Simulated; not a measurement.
IrH(CO)4 (C4HIrO4). Total charge 0; triplet. Geometry PBE-D4/def2-SVP; atoms count from 1.

```csv
atom,x (Å),y (Å),z (Å)
Ir1,0.140,0.124,-0.155
H2,1.722,0.013,0.225
C3,-1.675,0.538,-0.985
O4,-2.713,0.758,-1.435
C5,-0.217,-0.985,1.345
O6,-0.424,-1.662,2.259
C7,0.568,-1.389,-1.462
O8,1.414,-1.982,-2.008
C9,0.239,1.886,0.880
O10,0.947,2.698,1.335
```

In the def2 sets Ir takes a core potential; there is no spin–orbit coupling. At PBE0-D4/def2-TZVP a singlet of charge 0 lies 2.62 eV below the triplet, each at its own geometry.

(1) Estimate the Mulliken populations from the PBE0/def2-TZVP orbitals of the program.

(2) Where does the spin sit?

(3) And the Mayer bond orders between heavy atoms (over 0.3)?

## Answers

(1) 
```json
{"atom": "Ir1", "charge (e)": "0.49", "spin (α − β)": "0.81", "d electrons": "7.42"}
{"atom": "H2", "charge (e)": "0.02", "spin (α − β)": "0.04", "d electrons": "–"}
{"atom": "C3", "charge (e)": "-0.05", "spin (α − β)": "0.07", "d electrons": "–"}
{"atom": "O4", "charge (e)": "-0.06", "spin (α − β)": "0.04", "d electrons": "–"}
{"atom": "C5", "charge (e)": "0.02", "spin (α − β)": "0.15", "d electrons": "–"}
{"atom": "O6", "charge (e)": "-0.08", "spin (α − β)": "-0.02", "d electrons": "–"}
{"atom": "C7", "charge (e)": "-0.08", "spin (α − β)": "0.33", "d electrons": "–"}
{"atom": "O8", "charge (e)": "-0.10", "spin (α − β)": "0.13", "d electrons": "–"}
{"atom": "C9", "charge (e)": "-0.08", "spin (α − β)": "0.33", "d electrons": "–"}
{"atom": "O10", "charge (e)": "-0.10", "spin (α − β)": "0.13", "d electrons": "–"}
```
Mulliken values depend strongly on the basis.

(2) Summed by element: Ir 0.81, H 0.04, C 0.87, O 0.27, of 2 unpaired in all. Largest on single atoms: Ir1 0.81, C9 0.33, C7 0.33.

(3) Ir1–C3 0.72 (2.04 Å); Ir1–C5 1.16 (1.90 Å); Ir1–C7 0.84 (2.04 Å); Ir1–C9 0.84 (2.05 Å); C3–O4 2.35 (1.15 Å); C5–O6 2.30 (1.16 Å); C7–O8 2.22 (1.17 Å); C9–O10 2.22 (1.17 Å).
